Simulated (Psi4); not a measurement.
F$_{2}$Zn (SMILES [F][Zn][F]), singlet, at a GFN2-xTB geometry (such geometries of metal compounds can be far from the true shape).

The Psi4 input:
```
memory 2 GB

molecule {
0 1
Zn    0.11178456    0.21961568    0.22606771
F    -0.39394830    0.70092960   -1.31061117
F     0.02133311   -1.43298187    0.55705213
}

set {
  basis cc-pvdz
}

energy('m06-2x')
print_variables()
```

**Question.** What does this run give for the nuclear repulsion energy, number of basis functions?

**Answer.** 
```
Item                             Value
-------------------------  -----------
nuclear repulsion energy   184.2580 Eh
number of basis functions           71
```

**Question.** Roughly what does it cost on one core?

**Answer.** very roughly 13 core-seconds.
